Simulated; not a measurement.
Reaction (silylene formation by 1,1-elimination): `FC[SiH2]Br` → `FCBr` + `[SiH2]`

Computed with an electronic-structure code on PBE0-D4/def2-TZVP structures; ΔE is electronic, products minus reactants. CCSD(T)/CBS adds triple-zeta CCSD(T) − MP2 to the extrapolated MP2 energy (def2 sets, frozen cores). This one scheme is used for every species. Functionals use def2-TZVPP. B3LYP here is the variant with VWN-RPA as its local correlation; programs differ in this. For Br outer-core shells are correlated without core-valence functions, which leaves a few kJ/mol of doubt a bond. Scalar relativity is left out up to krypton. Each species was taken in one conformer, which may not be the lowest.

`FC[SiH2]Br`:

Cartesian coordinates in Å:
```
F 0.146 0.500 1.937
C 0.300 -0.385 0.876
Si -0.295 0.444 -0.713
Br -0.011 -1.036 -2.346
H -0.277 -1.291 1.088
H 1.356 -0.665 0.804
H 0.513 1.647 -1.019
H -1.733 0.786 -0.628
```

`FCBr`:

Z-matrix (Å, degrees):
```
C
F 1 1.352
Br 1 1.935 2 110.7
H 1 1.088 2 109.8 3 117.8
H 1 1.088 2 109.8 3 -117.8
```

`[SiH2]`:

```xyz
3

Si   -0.590    0.106    0.384
H     0.298   -1.102    0.102
H     0.292    0.996   -0.486
```

```csv
level,ΔE (kJ/mol),difference from CCSD(T)/CBS
LDA (SPW92),382.1,17.3
B97M-V,354.7,-10.1
B3LYP-D4,354.0,-10.8
r2SCANh-D4,382.5,17.7
ωB97X-V,371.2,6.4
B2PLYP,355.4,-9.4
PBE,350.6,-14.2
PBE0,365.6,0.8
CCSD(T)/def2-SVP,340.5,-24.3
CCSD/CBS(def2),363.0,-1.8
CCSD(T)/CBS,364.8,0
```

(1) What do rigid-rotor, harmonic-oscillator terms from PBE0-D4/def2-TZVP frequencies (298.15 K, 1 bar) make of the CCSD(T)/CBS value? (Best estimate.)

Largest T1 diagnostic among the species: 0.014.

Answers

(1) The program gave: ΔZPE = -15.4 kJ/mol, ΔH = +353.2 kJ/mol, ΔS = 150 J/(mol·K), ΔG = +308.5 kJ/mol.

Leaving LDA and LC-ωPBE aside and taking each functional with its dispersion term where it has one, the values, not all of them listed here, spread over 47.4 kJ/mol, from BLYP-D4 to r2SCAN0-D4. LDA lies +31.6 kJ/mol from PBE without D4. At CCSD(T), def2-SVP lies −24.3 kJ/mol from the extrapolated value and def2-TZVPP −13.8 kJ/mol. From r2SCAN to r2SCAN0 (25 % exact exchange), in def2-TZVPP and without D4, ΔE moves by +5.0 kJ/mol.

CCSD(T)/CBS has its own doubt, a few kJ/mol and more with outer-core shells, so smaller differences from it don't rank the levels.

Wall times of runs on species here (3 to 8 atoms): BLYP-D4/def2-TZVPP single point (3 runs), 0.25 to 1.6 s each; PBE0-D4/def2-TZVPP single point (3 runs), 0.25 to 2.3 s each; r2SCANh-D4/def2-TZVPP single point (3 runs), 0.5 to 3.9 s each; wB97X-V/def2-TZVPP single point (3 runs), 0.7 to 6 s each; CCSD(T)/def2-TZVPP single point (3 runs), 0.35 to 90 s each; PBE0-D4/def2-TZVP vibrational analysis (3 runs), 0.9 to 93 s each. They ran on 2 to 4 threads of Arm Neoverse V1 (where recorded). Some hosts were shared with other jobs. The program was a development build.
